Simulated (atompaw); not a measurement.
PBE PAW (atompaw) dataset for Re, scalar-relativistic all-electron reference.

* Element: Re
* Generator: atompaw 4.2.0.5
* Type: PAW
* Functional: PBE
* Relativity: scalar-relativistic
* Frozen core: [Kr] 4d10
* Valence charge: 29
* Reference configuration: 4f14 5s2 5p6 5d5 6s2 6p0
* Partial waves: 5s (bound): rc 1.25 bohr; 6s (bound): rc 1.85 bohr; 5p (bound): rc 1.85 bohr; 6p (bound, empty): rc 1.85 bohr; 5d (bound): rc 1.85 bohr; 5d channel at -0.05 Ry: rc 1.85 bohr; 4f (bound): rc 0.95 bohr; 4f channel at -1.2 Ry: rc 0.95 bohr
* Local potential: troulliermartins scheme with l = 4 at 0 Ry, radius 1.50 bohr
* Core correction: smooth core density matched at 1.20 bohr
* Augmentation charge: besselshape compensation charge, radius 1.60 bohr; PAW radius 1.85 bohr; waves and projectors: custom rrkj gramschmidtortho

Question: Is a potential produced?

Answer: No. atompaw 4.2.0.5 stopped with "atompaw: The overlap operator has at least one negative eigenvalue!": the overlap operator built from these waves and projectors is not positive definite.

The atompaw run behind this lasted 18 s of wall time on one thread (processor not recorded).
